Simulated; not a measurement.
Exchange energies: the exact (Fock) value of the Kohn-Sham orbitals and density-functional approximations, as 100 (|E| - |E exact|)/|E exact|, negative where the magnitude is too small. Species: La3+ [Xe]; Ra [Rn] 7s2; Th89+ 1s1; Th4+ [Rn]; Ir4+ [Xe] 4f14 5d5. Method: non-relativistic Kohn-Sham, exchange-only PBE, spin-polarised, spherical densities, point nucleus; computed with a radial shooting solver on a logarithmic mesh with Libxc functionals. Every spin shell is full or empty, so the densities are truly spherical. Functionals are evaluated on that one density, not self-consistently.

| functional | La3+ | Ra | Th89+ | Th4+ | Ir4+ |
|---|---|---|---|---|---|
| exact (hartree) | -193.684 | -401.248 | -28.1186 | -414.688 | -322.611 |
| LDA | -4.63 | -3.69 | -14.23 | -3.66 | -3.84 |
| PBE | -0.43 | -0.38 | -2.09 | -0.38 | -0.30 |
| PBEsol | -2.18 | -1.77 | -6.33 | -1.76 | -1.78 |
| revPBE | -0.30 | -0.30 | -0.63 | -0.30 | -0.21 |
| PW86 | -0.25 | -0.46 | -0.36 | -0.47 | -0.33 |
| SOGGA | -2.19 | -1.78 | -6.56 | -1.77 | -1.79 |
| B86b | -0.02 | -0.04 | -1.15 | -0.05 | +0.05 |
| G96 | +0.36 | +0.43 | -0.41 | +0.43 | +0.51 |
| EV93 | -0.39 | -0.58 | +3.69 | -0.59 | -0.44 |
| MS2 | -0.62 | -0.71 | 0.00 | -0.71 | -0.62 |
| Tao-Mo | -0.83 | -0.87 | 0.00 | -0.87 | -0.79 |
| MVS | +0.05 | +0.02 | 0.00 | +0.02 | +0.11 |

Timing: 5 timed runs behind this took 0.05 to 0.32 s of wall time each (median 0.29 s), on one thread (processor not recorded).
